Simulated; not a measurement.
`BC[SiH](C)Cl` + `CB(C)N` → `C[SiH](N)Cl` + `BCB(C)C`  (redistribution)

Computed with an electronic-structure code on PBE0-D4/def2-TZVP structures; ΔE is electronic, products minus reactants. CCSD(T)/CBS adds triple-zeta CCSD(T) − MP2 to the extrapolated MP2 energy (def2 sets, frozen cores). Functionals use def2-TZVPP. Each species was taken in one conformer, which may not be the lowest.

| level | ΔE (kJ/mol) | difference from CCSD(T)/CBS |
| --- | --- | --- |
| PBE-D4 | 71.6 | 3.4 |
| PBE0-D4 | 70.7 | 2.5 |
| ωB97X-V | 67.4 | -0.8 |
| r2SCAN | 67.6 | -0.6 |
| PBE0 | 70.6 | 2.4 |
| MP2/def2-TZVPP | 70.2 | 2.0 |
| SCS-MP2/def2-TZVPP | 69.5 | 1.3 |
| MP2/def2-QZVPP | 68.5 | 0.3 |
| SCS-MP2/def2-QZVPP | 67.8 | -0.4 |
| MP2/CBS(def2) | 67.8 | -0.4 |
| CCSD(T)/CBS | 68.2 | 0 |

Largest T1 diagnostic among the species: 0.011.

In def2-TZVPP, CCSD(T) changes the Hartree–Fock value by +6.6 kJ/mol (the triples alone add +1.2 kJ/mol) and MP2 changes it by +6.2 kJ/mol.

CCSD(T)/CBS has its own doubt, a few kJ/mol and more with outer-core shells, so smaller differences from it don't rank the levels.

Wall-clock times of runs on species here: CCSD(T)/def2-TZVPP single point (4 runs), 6 s to 15 min each. They ran on 2 to 4 threads of AMD EPYC 7R13 or Arm Neoverse V1 (where recorded), plus one NVIDIA H100 GPU for one of the runs. Some shared hosts and GPUs; development build.
